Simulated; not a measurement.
`COC1(F)C=C1` + `[CH3][Zr]([NH2])([OH])[OH]` → `C[O][Zr]([CH3])([NH2])[OH]` + `OC1(F)C=C1`  (substitution at a C–O bond)

Computed with an electronic-structure code on PBE0-D4/def2-TZVP structures; ΔE is electronic, products minus reactants. CCSD(T)/CBS is the MP2 limit (def2-TZVPP, def2-QZVPP) plus CCSD(T) − MP2 in def2-TZVPP, frozen cores. Functionals use def2-TZVPP. B3LYP here is the variant with VWN-RPA as its local correlation; programs differ in this. Elements past krypton have def2 core potentials. For Zr outer-core shells are correlated without core-valence functions, which leaves a few kJ/mol of doubt a bond. Each species was taken in one conformer, which may not be the lowest.

`COC1(F)C=C1`:

Z-matrix (Å, degrees):
```
C
O 1 1.414
H 1 1.097 2 110.9
H 1 1.089 2 106.8 3 -118.8
H 1 1.093 2 111.3 3 121.9
C 2 1.364 1 113.8 3 -58.0
C 6 1.446 2 122.2 1 147.3
F 6 1.385 2 109.2 1 -67.0
C 6 1.457 2 125.3 1 81.8
H 7 1.078 6 147.7 2 68.7
H 9 1.078 6 149.3 2 -74.9
```

`[CH3][Zr]([NH2])([OH])[OH]`:

Cartesian coordinates in Å:
```
C -1.145 0.251 1.361
Zr 0.456 -0.150 -0.153
N -0.345 0.382 -1.948
O 1.894 1.048 0.304
O 0.733 -2.056 -0.097
H -2.046 -0.337 1.158
H -0.804 -0.004 2.372
H -1.435 1.308 1.367
H -0.839 -0.234 -2.579
H -0.265 1.291 -2.383
H 2.718 1.435 0.583
H 1.078 -2.935 0.016
```

`C[O][Zr]([CH3])([NH2])[OH]`:

Cartesian coordinates in Å:
```
C -2.121 1.026 1.367
O -0.973 0.616 0.703
Zr 0.700 0.048 -0.043
C 0.283 -2.006 -0.839
N 1.165 1.197 -1.663
O 2.236 -0.133 1.114
H -2.237 2.113 1.301
H -3.007 0.559 0.923
H -2.082 0.749 2.426
H -0.539 -1.998 -1.564
H 1.160 -2.428 -1.342
H 0.004 -2.692 -0.030
H 0.508 1.710 -2.235
H 2.099 1.393 -1.996
H 2.803 -0.157 1.878
```

`OC1(F)C=C1`:

Z-matrix (Å, degrees):
```
C
F 1 1.384
C 1 1.443 2 119.8
O 1 1.373 2 108.5 3 -146.5
C 1 1.453 2 118.4 3 62.2
H 3 1.078 1 148.0 2 -75.8
H 4 0.963 1 108.2 2 -48.1
H 5 1.079 1 149.3 2 73.0
```

Q: Is it downhill or uphill in electronic energy at CCSD(T)/CBS, and by how much? (An estimate is asked.)

A: the program gave: Uphill: ΔE = +4.5 kJ/mol.

Q: What do these levels give: PBE-D4, r2SCAN-D4, B3LYP-D4, ωB97M-V, B2PLYP, r2SCAN, PBE0, MP2/def2-TZVPP, CCSD/def2-TZVPP, MP2/def2-QZVPP, SCS-MP2/def2-QZVPP, MP2/CBS(def2)? (An estimate is asked.)

A: the program gave: PBE-D4 0.3, r2SCAN-D4 3.1, B3LYP-D4 1.7, ωB97M-V 5.5, B2PLYP 1.3, r2SCAN 3.0, PBE0 0.5, MP2/def2-TZVPP 3.2, CCSD/def2-TZVPP 2.6, MP2/def2-QZVPP 4.4, SCS-MP2/def2-QZVPP 3.7, MP2/CBS(def2) 5.3 kJ/mol.

Largest T1 diagnostic among the species: 0.016.

Wall-clock times of runs on species here (8 to 15 atoms): PBE-D4/def2-TZVPP single point (4 runs), 2.1 to 2.5 s each on 2 to 4 threads, plus one NVIDIA H100 GPU for 2 of the runs; B3LYP-D4/def2-TZVPP single point (4 runs), 2.3 to 4 s each on 2 to 4 threads, plus one NVIDIA H100 GPU for 2 of the runs; MP2/def2-QZVPP single point (4 runs), 3.7 to 28 s each on 2 to 4 threads, plus one NVIDIA H100 GPU for 2 of the runs; PBE0-D4/def2-TZVP vibrational analysis (3 runs), 89 s to 4.1 min each on 2 threads, plus one NVIDIA H100 GPU for 2 of the runs. They ran on AMD EPYC 7R13 or Arm Neoverse V2 (where recorded). Some hosts and some GPUs were shared with other jobs. The program was a development build.
